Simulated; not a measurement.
Sb4+, configuration [Kr] 4d8 5s1 4f2 (not the ground configuration). Method: scalar-relativistic Kohn-Sham, PBE, spin-unpolarised, spherical densities, finite nucleus; Fermi nuclear charge, rms radius 4.6802 fm; computed with a radial shooting solver on a logarithmic mesh with Libxc functionals.

Normalised radial functions P(r) = r R(r), r in bohr:

r	5p	5d	4f
0.004831	0.0069	0.0001	0.0000
0.00558	0.0088	0.0001	0.0000
0.006444	0.0113	0.0002	0.0000
0.007442	0.0144	0.0003	0.0000
0.008595	0.0184	0.0004	0.0000
0.009926	0.0233	0.0006	0.0000
0.01146	0.0295	0.0008	0.0000
0.01324	0.0371	0.0012	0.0000
0.01541	0.0468	0.0019	0.0000
0.0178	0.0580	0.0027	0.0000
0.02056	0.0711	0.0040	0.0000
0.02374	0.0862	0.0058	0.0001
0.02742	0.1031	0.0083	0.0001
0.03166	0.1212	0.0119	0.0002
0.03657	0.1399	0.0168	0.0004
0.04223	0.1576	0.0236	0.0006
0.04877	0.1724	0.0326	0.0010
0.05632	0.1816	0.0443	0.0017
0.06505	0.1822	0.0593	0.0027
0.07512	0.1707	0.0779	0.0044
0.08676	0.1440	0.0999	0.0069
0.101	0.0972	0.1264	0.0109
0.1166	0.0353	0.1531	0.0166
0.1347	-0.0401	0.1789	0.0249
0.1556	-0.1216	0.2002	0.0366
0.1797	-0.1974	0.2125	0.0527
0.2075	-0.2526	0.2106	0.0743
0.2396	-0.2718	0.1895	0.1023
0.2768	-0.2425	0.1457	0.1376
0.3196	-0.1600	0.0782	0.1805
0.3691	-0.0310	-0.0095	0.2307
0.4263	0.1245	-0.1092	0.2870
0.4923	0.2755	-0.2084	0.3477
0.5686	0.3857	-0.2910	0.4102
0.6619	0.4213	-0.3421	0.4743
0.7644	0.3577	-0.3415	0.5291
0.8828	0.2009	-0.2859	0.5752
1.02	-0.0256	-0.1765	0.6110
1.177	-0.2823	-0.0232	0.6360
1.36	-0.5229	0.1574	0.6497
1.57	-0.7049	0.3435	0.6507
1.814	-0.7984	0.5100	0.6367
2.095	-0.7928	0.6319	0.6044
2.419	-0.6991	0.6891	0.5513
2.794	-0.5479	0.6724	0.4776
3.226	-0.3795	0.5889	0.3882
3.756	-0.2227	0.4533	0.2868
4.338	-0.1153	0.3119	0.1956
5.01	-0.0503	0.1867	0.1191
5.786	-0.0181	0.0952	0.0632
6.682	-0.0052	0.0404	0.0285
7.717	-0.0011	0.0140	0.0107
8.912	-0.0002	0.0038	0.0033

5p (empty): eigenvalue -43.169 eV, 3 radial nodes at r = 0.125, 0.380, 1.00 bohr, <r> = 2.12 bohr, 90 % of the charge inside 3.05 bohr. 5d (empty): eigenvalue -27.536 eV, 2 radial nodes at r = 0.364, 1.20 bohr, <r> = 2.78 bohr, 90 % of the charge inside 4.02 bohr. 4f: eigenvalue -23.919 eV, 0 radial nodes, <r> = 2.01 bohr, 90 % of the charge inside 3.36 bohr.

The run behind this took 0.1 s of wall time on one thread (processor not recorded).
